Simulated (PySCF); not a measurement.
Intended: HO, charge -1, singlet, geometry from GFN2-xTB (a state made from the parent by changing its charge), B3LYP/6-31+G*, IEF-PCM(water) run with PySCF.

The PySCF input:
```python
from pyscf import gto, scf, dft, solvent

mol = gto.M(
    atom='''
O    -0.00000000   -0.00000000   -0.10875400
H     0.00000000    0.00000000    0.87003197
''',
    basis='6-31+g*',
    charge=-1,
    verbose=4,
)

mf = dft.RKS(mol)
mf.xc = 'b3lyp'
mf = mf.PCM()
mf.with_solvent.method = 'IEF-PCM'
mf.with_solvent.eps = 'water'
mf.kernel()
```

It wrote (shortened):

```
level_shift factor = 0
DIIS = <class 'pyscf.scf.diis.CDIIS'>
diis_start_cycle = 1
diis_space = 8
diis_damp = 0
SCF conv_tol = 1e-09
SCF conv_tol_grad = None
SCF max_cycles = 50
direct_scf = True
direct_scf_tol = 1e-13
XC library pyscf.dft.libxc version 7.1.2
    S. Lehtola, C. Steigemann, M. J. T. Oliveira, and M. A. L. Marques,  SoftwareX 7, 1–5 (2018)
XC functionals = b3lyp
    P. J. Stephens, F. J. Devlin, C. F. Chabalowski, and M. J. Frisch,  J. Phys. Chem. 98, 11623 (1994)
radial grids:
    Treutler-Ahlrichs [JCP 102, 346 (1995); DOI:10.1063/1.469408] (M4) radial grids

becke partition: Becke, JCP 88, 2547 (1988); DOI:10.1063/1.454033
pruning grids: <function nwchem_prune>
grids dens level: 3
symmetrized grids: False
atomic radii adjust function: <function treutler_atomic_radii_adjust>
small_rho_cutoff = 0
******** <class 'pyscf.solvent.pcm.PCM'> (In testing) ********

WARN: PCM is an experimental feature. It is still in testing.
Features and APIs may be changed in the future.

lebedev_order = 29 (302 grids per sphere)
eps = water
frozen = False
Set gradient conv threshold to 3.16228e-05
Initial guess from minao.
tot grids = 23896
Traceback (most recent call last):
  File "input.py", line 18, in <module>
  File "<string>", line 2, in kernel
  File "site-packages/pyscf/scf/hf.py", line 2099, in scf
  File "site-packages/pyscf/scf/hf.py", line 132, in kernel
  File "site-packages/pyscf/solvent/_attach_solvent.py", line 88, in get_veff
  File "site-packages/pyscf/solvent/ddcosmo.py", line 764, in kernel
  File "site-packages/pyscf/solvent/pcm.py", line 470, in _get_vind
  File "site-packages/pyscf/solvent/pcm.py", line 433, in build
TypeError: unsupported operand type(s) for -: 'str' and 'float'
```

Find the mistake and give the fix.

Eps was given the solvent's name. The program stops before any SCF cycle: `TypeError: unsupported operand type(s) for -: 'str' and 'float'`. Mend: 78.3553.
```diff
 mf.with_solvent.method = 'IEF-PCM'
-mf.with_solvent.eps = 'water'
+mf.with_solvent.eps = 78.3553
 mf.kernel()
```
The mended run converges to -75.93381 Eh.
